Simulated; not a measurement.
Reaction (formal exchange of groups at the Se–C bond): `OC(=S)[SeH]` + `[NH2][Zn][OH]` → `[OH][Zn][SeH]` + `NC(O)=S`

Program: an electronic-structure code. Geometries: PBE0-D4/def2-TZVP. ΔE: electronic, gas phase. CCSD(T)/CBS adds triple-zeta CCSD(T) − MP2 to the extrapolated MP2 energy (def2 sets, frozen cores). For Se outer-core shells are correlated without core-valence functions, which leaves a few kJ/mol of doubt a bond. Scalar relativity is left out up to krypton. One conformer a species, not always the lowest.

`OC(=S)[SeH]`:

```xyz
6

O     0.824   -0.485    0.483
C    -0.206    0.316    0.232
S    -0.798    1.424    1.260
Se   -0.944    0.042   -1.483
H     1.131   -0.271    1.379
H    -0.008   -1.026   -1.871
```

`[NH2][Zn][OH]`:

```xyz
6

N    -0.950    0.006    1.083
Zn    0.278    0.222   -0.228
O     1.496    0.668   -1.435
H    -0.702   -0.638    1.822
H    -1.888   -0.219    0.781
H     1.767   -0.039   -2.022
```

`[OH][Zn][SeH]`:

Cartesian coordinates in Å:
```
O -0.181 1.732 0.811
Zn -0.281 0.170 -0.026
Se -0.444 -1.757 -1.219
H -0.114 1.689 1.767
H 1.020 -1.834 -1.334
```

`NC(O)=S`:

```xyz
7

N    -0.748    0.446   -0.575
C     0.332   -0.012    0.062
O    -0.001   -0.934    0.972
S     1.884    0.469   -0.209
H    -0.631    1.145   -1.284
H    -1.663    0.099   -0.348
H     0.828   -1.212    1.383
```

```json
{"level": "HF/def2-SVP", "ΔE (kcal/mol)": "-52.5"}
{"level": "MP2/def2-TZVPP", "ΔE (kcal/mol)": "-30.7"}
```

Q: What does CCSD(T)/CBS give? (Estimate.)

A: the program gave: -34.5 kcal/mol. The listed levels differ from it by -18.0, 3.8 kcal/mol.

Largest T1 diagnostic among the species: 0.017.

The D4 term adds +0.8 kcal/mol with B3LYP and +0.4 kcal/mol with PBE0; it sums over pairs of atoms, weighted by their polarisabilities, and B3LYP, whose exchange is more repulsive, gets the larger term. Leaving LDA and LC-ωPBE aside and taking each functional with its dispersion term where it has one, the values, not all of them listed here, spread over 8.8 kcal/mol, from BHLYP-D4 to BLYP-D4. LDA lies −1.7 kcal/mol from PBE without D4. At CCSD(T), def2-SVP lies −6.3 kcal/mol from the extrapolated value and def2-TZVPP +2.0 kcal/mol.

B3LYP here is the variant with VWN-RPA as its local correlation; programs differ in this.

CCSD(T)/CBS has its own doubt, a few kJ/mol and more with outer-core shells, so smaller differences from it don't rank the levels.

Wall-clock times of runs on species here (5 to 7 atoms): BLYP-D4/def2-TZVPP single point (4 runs), 1.8 to 2.4 s each on 2 to 4 threads; LC-wPBE/def2-TZVPP single point (4 runs), 2.1 to 3.2 s each on 2 to 4 threads; CCSD(T)/def2-SVP single point (2 runs), 2 to 4.6 s each on 2 threads; BHLYP-D4/def2-TZVPP single point (4 runs), 2.5 to 3.9 s each on 2 to 4 threads; CCSD(T)/def2-TZVPP single point (2 runs), 47 to 84 s each on 2 threads; PBE0-D4/def2-TZVP vibrational analysis (4 runs), 65 s to 1.8 min each on 2 to 4 threads. The processor was Arm Neoverse V1 (where recorded). Some hosts were shared with other jobs. The program was a development build.
